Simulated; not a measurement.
Reaction (hydrogenolysis of a C–F bond): `CC1(F)[SiH2]S1` + H₂ → `CC1[SiH2]S1` + H–F

Program: an electronic-structure code. Geometries: PBE0-D4/def2-TZVP. ΔE: electronic, gas phase. CCSD(T)/CBS is the MP2 limit (def2-TZVPP, def2-QZVPP) plus CCSD(T) − MP2 in def2-TZVPP, frozen cores. This one scheme is used for every species. Functionals use def2-TZVPP.

`CC1(F)[SiH2]S1`:

```xyz
10

C    -0.465    1.165   -0.629
C     0.113    0.277    0.429
F    -0.147    0.801    1.673
Si    0.329   -1.568    0.327
S     1.899   -0.185    0.222
H    -1.541    1.269   -0.474
H    -0.290    0.747   -1.620
H    -0.009    2.158   -0.583
H     0.167   -2.368    1.559
H    -0.055   -2.295   -0.905
```

H₂:

```xyz
2

H    -0.063   -0.324    0.174
H     0.063    0.324   -0.174
```

`CC1[SiH2]S1`:

```xyz
10

C    -0.830    0.360    1.050
C     0.341    0.468    0.109
Si    0.597   -0.668   -1.322
S     1.749   -0.730    0.415
H    -1.195   -0.667    1.115
H    -1.652    0.993    0.701
H    -0.560    0.683    2.059
H     0.730    1.478   -0.002
H     1.213   -0.174   -2.574
H    -0.394   -1.743   -1.551
```

H–F:

Z-matrix (Å, degrees):
```
F
H 1 0.920
```

```csv
level,ΔE (kJ/mol)
PBE-D4,-87.3
ωB97X-V,-92.7
PBE0,-100.7
HF/def2-TZVPP,-112.1
```

What does CCSD(T)/CBS give? (Estimate.)

Computed: -107.7 kJ/mol. The listed levels differ from it by 20.4, 15.0, 7.0, -4.4 kJ/mol.

Largest T1 diagnostic among the species: 0.013.

From PBE to PBE0 (25 % exact exchange), in def2-TZVPP and without D4, ΔE moves by −11.9 kJ/mol.

CCSD(T)/CBS has its own doubt, a few kJ/mol and more with outer-core shells, so smaller differences from it don't rank the levels.

Wall-clock times of runs on species here (2 to 10 atoms): CCSD(T)/def2-QZVPP single point (2 runs), 0.15 to 0.75 s each on 2 threads; PBE-D4/def2-TZVPP single point (4 runs), 0.1 to 3.8 s each on 2 to 4 threads; PBE0-D4/def2-TZVP relaxation (4 runs), 0.15 to 35 s each on 2 to 4 threads; CCSD(T)/def2-TZVPP single point (4 runs), 0.1 s to 2.3 min each on 2 to 4 threads. The processor was Arm Neoverse V1 (where recorded). Some hosts were shared, so the times are rough. The program was a development build.
